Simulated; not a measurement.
Reactions of `O[Si](Cl)(Cl)Cl`.

Program: an electronic-structure code. Geometries: PBE0-D4/def2-TZVP. ΔE: electronic, gas phase. CBS: MP2 limit from def2 TZ/QZ plus the TZ coupled-cluster correction, frozen cores. This one scheme is used for every species. Functionals use def2-TZVPP. Open shells (•) are unrestricted, without spin–orbit coupling. Elements past krypton have def2 core potentials. For Se, Te outer-core shells are correlated without core-valence functions, which leaves a few kJ/mol of doubt a bond. Scalar relativity is left out up to krypton. One conformer a species, not always the lowest.

| reaction | CCSD(T)/CBS(def2) (kJ/mol) |
| --- | --- |
| `O[Si](Cl)(Cl)Cl` + HCl → `Cl[Si](Cl)(Cl)Cl` + H₂O | ? |
| `O[Si](Cl)(Cl)Cl` + `F[C](F)F`• → `[O][Si](Cl)(Cl)Cl`• + `FC(F)F` | 71 |
| `O[Si](Cl)(Cl)Cl` + H₂Se → `Cl[Si](Cl)(Cl)[SeH]` + H₂O | 44 |
| `O[Si](Cl)(Cl)Cl` + H₂ → `Cl[SiH](Cl)Cl` + H₂O | 84 |
| `O[Si](Cl)(Cl)Cl` + NH₃ → `N[Si](O)(Cl)Cl` + HCl | 24 |
| `O[Si](Cl)(Cl)Cl` + H₂Te → `Cl[Si](Cl)(Cl)[TeH]` + H₂O | 46 |
| `O[Si](Cl)(Cl)Cl` + H₂O → `O[Si](O)(Cl)Cl` + HCl | ? |
| `O[Si](Cl)(Cl)Cl` → Cl₂ + `O[Si]Cl` | 503 |

Problem. Fill in the missing values. (Best estimate.)

Solution. The program gave: `O[Si](Cl)(Cl)Cl` + HCl → `Cl[Si](Cl)(Cl)Cl` + H₂O: +14.6 kJ/mol; `O[Si](Cl)(Cl)Cl` + H₂O → `O[Si](O)(Cl)Cl` + HCl: -15.1 kJ/mol.

Largest T1 diagnostic: 0.014, for `F[C](F)F`•.

Wall-clock times of runs on species here (2 to 8 atoms): PBE0-D4/def2-TZVPP single point (18 runs), 0.05 to 9 s each; PBE0-D4/def2-TZVP vibrational analysis (17 runs), 0.15 s to 2.7 min each. They ran on 2 to 4 threads of various AMD EPYC, Arm Neoverse and Intel Xeon processors (where recorded). Some hosts were shared, and the program was a development build.
